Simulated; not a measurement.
Vertical singlet–triplet gap (eV) of eight silicon and germanium compounds: PBE beside PBE0, computed with an electronic-structure code for isolated molecules in the bases named; differences from unrounded values. The eight are the first of their class met in an unordered collection, after screening for sound electronic states; none was chosen by its value. Functionals give these values as differences of separate SCF runs (ΔSCF), EOM-CCSD as a root; each molecule has one DFT geometry for both levels.

```
molecule                                                       basis  PBE0
---------------------------------------------------------  ---------  ----
C2H5NOSi, SMILES C#C[Si@H](N)O                             def2-SVPD  5.03
propoxy(silyl)silane (C3H12OSi2), SMILES CCCO[SiH2][SiH3]  def2-SVPD  5.88
BrClFHOSi, SMILES O[Si](F)(Cl)Br                           def2-SVPD  6.71
C3H14Si3, SMILES C[C@H](C[SiH3])[SiH2][SiH3]               def2-SVPD  6.15
C₃H₁₀Si₃, SMILES C=C1[SiH2][SiH2][C@H]1[SiH3]              def2-SVPD  3.67
ClH5SSi2, SMILES [SiH2](Cl)S[SiH3]                         def2-SVPD  5.72
C₂H₄FNOSi, SMILES [Si@@H](OC#N)(F)C                        def2-SVPD  6.78
Ge(H)(Cl)2(Me) (CH4Cl2Ge), SMILES [CH3][GeH]([Cl])[Cl]     def2-SVPD  6.44
```

### Question
Estimate the PBE values and say how PBE differs from PBE0 over the set. (The exact figures need the calculation; the answer reports its results.)

### Answer

```json
[
 {"molecule": "C2H5NOSi, SMILES C#C[Si@H](N)O", "PBE": "5.05", "difference": "0.02"},
 {"molecule": "propoxy(silyl)silane (C3H12OSi2), SMILES CCCO[SiH2][SiH3]", "PBE": "5.49", "difference": "-0.38"},
 {"molecule": "BrClFHOSi, SMILES O[Si](F)(Cl)Br", "PBE": "6.23", "difference": "-0.49"},
 {"molecule": "C3H14Si3, SMILES C[C@H](C[SiH3])[SiH2][SiH3]", "PBE": "5.85", "difference": "-0.30"},
 {"molecule": "C₃H₁₀Si₃, SMILES C=C1[SiH2][SiH2][C@H]1[SiH3]", "PBE": "3.72", "difference": "0.05"},
 {"molecule": "ClH5SSi2, SMILES [SiH2](Cl)S[SiH3]", "PBE": "5.37", "difference": "-0.34"},
 {"molecule": "C₂H₄FNOSi, SMILES [Si@@H](OC#N)(F)C", "PBE": "6.75", "difference": "-0.03"},
 {"molecule": "Ge(H)(Cl)2(Me) (CH4Cl2Ge), SMILES [CH3][GeH]([Cl])[Cl]", "PBE": "5.81", "difference": "-0.63"}
]
```
PBE lies below PBE0 in 6 and above it in 2 of the eight; the mean signed difference is -0.26 and the largest -0.63 eV.
